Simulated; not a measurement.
Input (RI-MP2/def2-QZVPPD): A basis named .json is the Basis Set Exchange file of that set.

Input:
```yaml
crystal:
  periodic: [false, false, false]
  atoms:
    - {symbol: Si, position_ang: [-0.00000000, -0.00000000, -1.07781535]}
    - {symbol: Cl, position_ang: [0.00000000, 0.00000000, 0.88761264]}
basis:
  gaussian:
    orbitals: def2-QZVPPD.json
    fitting: {mean_field: def2-universal-jkfit, correlation: def2-QZVPPD-RIFIT.json}
total_charge: 1
magnetization: {spin_polarized: false}
correlation: {method: mp2, electrons: outside_noble_gas}
```

Output:

```
WARN dft: RAYON_NUM_THREADS=1 ignored (pool sized by the plan → 1); use --threads N
Functional definition: HF
integrals: 0.07 GiB planned
256 factors; integrals over basis functions are off by at most 1.5e0 eV
366 factors; integrals over basis functions are off by at most 7.5e-1 eV
mean field: 0.26 GiB planned
mean field evaluation 1: about -20357.0890 eV, gradient 2.9e1 eV
mean field evaluation 2: about -20359.0030 eV, gradient 1.8e1 eV
mean field evaluation 4: about -20359.6676 eV, gradient 7.0e-1 eV
mean field evaluation 8: about -20359.6711 eV, gradient 9.0e-7 eV
mean field -20359.67105980 eV, -748.2041111668 hartree, gradient 9.0e-7 eV, S^2 0.000000; 0 other end points of the search recorded, 0 dependent functions left out
10 core orbitals not correlated
reference -20359.67105980 eV, -748.2041111668 hartree; 5, 5 occupied and 140, 140 virtual orbitals, 366 factors
second order -7.66500089 eV of doubles, -0.00000000 eV of singles
Total energy: -20367.33606068 eV, -748.4857947539 hartree
```
